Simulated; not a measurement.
All-electron atom: Es80+ in [Ar] 3d1. Method: Dirac Kohn-Sham, LB94 model potential, spin-unpolarised, spherical densities, finite nucleus; open shells fill j = l - 1/2 first; Fermi nuclear charge, rms radius 5.85 fm (estimated from 0.836 A^(1/3) + 0.57 fm); computed with a radial shooting solver on a logarithmic mesh with Libxc functionals.

Spin-orbit splittings of the eigenvalues, e(l+1/2) - e(l-1/2), with zeta = 2 splitting/(2l+1) and mean radii in bohr:

shell	occ.	splitting (eV)	zeta (eV)	<r> j=l-1/2	<r> j=l+1/2
2p	6	5659	3772	0.03989	0.05088
3p	6	1500	1000.0	0.1161	0.1333
3d	1	310.3	124.1	0.1130	0.1180

The calculation behind this needed 0.09 s on one thread (processor not recorded).
